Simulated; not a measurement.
Pulling on the N5–H6 bond in BH6N (SMILES B.N) (multiplicity 1 held, fragments rigid). Energies count from the point at 1.016 Å.
Geometry at that point (charge 0, multiplicity 1):
| atom | x (Å) | y (Å) | z (Å) |
|---|---|---|---|
| B | 0.2411 | 0.7165 | 0.5414 |
| H | 1.0605 | 0.2665 | 1.3068 |
| H | 0.6902 | 1.5428 | -0.2170 |
| H | -0.7851 | 1.0601 | 1.0786 |
| N | -0.1889 | -0.5612 | -0.4241 |
| H | -0.5824 | -1.3176 | 0.1283 |
| H | 0.6167 | -0.9253 | -0.9248 |
| H | -0.8834 | -0.2803 | -1.1103 |

R- and RO- levels are restricted; in cc, def2 and unpolarised 6-31G sets they are followed outwards from rest. Active spaces are followed from a long bond inwards. Levels need not reach the same state.

Frozen-core correlation.

Programs: an electronic-structure code with Gaussian orbitals.

R-PBE/cc-pVTZ gives 134.16 kcal/mol for the energy at R = 3.251 Å.

Q: How do the other levels lie against it? Give each less PBE: R-r2SCAN/cc-pVTZ, R-wB97X-V/cc-pVTZ, R-MP2/cc-pVTZ, R-CCSD(T)/cc-pVTZ, SC-NEVPT2 on CASSCF(2,2)/cc-pVTZ, FIC-MRCISD+Q on CASSCF(2,2)/cc-pVTZ.

A: R-r2SCAN/cc-pVTZ 10.75; R-wB97X-V/cc-pVTZ 43.98; R-MP2/cc-pVTZ 8.35; R-CCSD(T)/cc-pVTZ -21.95; SC-NEVPT2 on CASSCF(2,2)/cc-pVTZ -12.55; FIC-MRCISD+Q on CASSCF(2,2)/cc-pVTZ -14.25 kcal/mol. 3 of 6 lie above PBE; the widest gap is to R-wB97X-V/cc-pVTZ. With the bond this far stretched, restricted CCSD(T) breaks down: its value, below both multireference levels, reflects a failure of the method and is not the bond's true energy.

Doubts at one or more of the structures used: a restricted determinant that unrestricted orbitals would lower (R-PBE/cc-pVTZ, R-r2SCAN/cc-pVTZ, R-wB97X-V/cc-pVTZ, R-MP2/cc-pVTZ, R-CCSD(T)/cc-pVTZ); other coupled-cluster roots lie near (R-CCSD(T)/cc-pVTZ).
